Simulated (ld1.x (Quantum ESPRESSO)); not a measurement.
## Po (Z = 84): excitation energies, all-electron against TM

polonium, norm-conserving Troullier–Martins (Kleinman–Bylander form), made with ld1.x (Quantum ESPRESSO) 7.5 (revPBE, scalar-relativistic). Core [Xe] 4f14 5d10, reference 6s2 6p4. Waves: 6s (bound): rc 1.60 bohr; 6p (bound): rc 2.35 bohr. Local part: all-electron potential smoothed inside 1.65 bohr (lloc = -1). Core correction: none.

Energies are relative to the spin-unpolarised reference configuration 6s2 6p4; without spin polarisation the order of configurations can differ from experiment. Not all tests gave a result: 4 of 7 tests not solved or not reliable. Left out of the table: 6s2 6p3 (solver errors, printed error -123 eV); 6s2 6p2 (solver errors, printed error -5.7 eV); 6s2 6p1 (solver errors, printed error +11.9 eV); 6s1 6p4 (solver errors, printed error -106 eV).

```json
{"valence configuration": "6s2 6p4.3", "charge": "-0.3", "ΔE all-electron (eV)": "-1.369", "error AE − PS (meV)": "-0.8"}
{"valence configuration": "6s2 6p0", "charge": "+4", "ΔE all-electron (eV)": "85.916", "error AE − PS (meV)": "-171"}
{"valence configuration": "6s2 6p3.5", "charge": "+0.5", "ΔE all-electron (eV)": "3.657", "error AE − PS (meV)": "-7.5"}
```

Levels in the configuration 6s2 6p4.3:

```tsv
level	all-electron (eV)	pseudo (eV)
6s	-14.665	-14.649
6p	-3.581	-3.572
```

These tests converged, but a pseudo level misses the all-electron one widely, so the file describes the atom poorly there or has found another state: 6s2 6p0: empty 6p by 7.4 eV.

Note: ghost states, extra bound levels that the all-electron valence spectrum of the same l lacks: s at -84.6 eV, d at -17.6 eV, p at -8.3 eV. A true bound ghost makes a file unfit for plane-wave use.

Cost: the calculation behind this needed 2.5 s of wall time on one thread (processor not recorded).
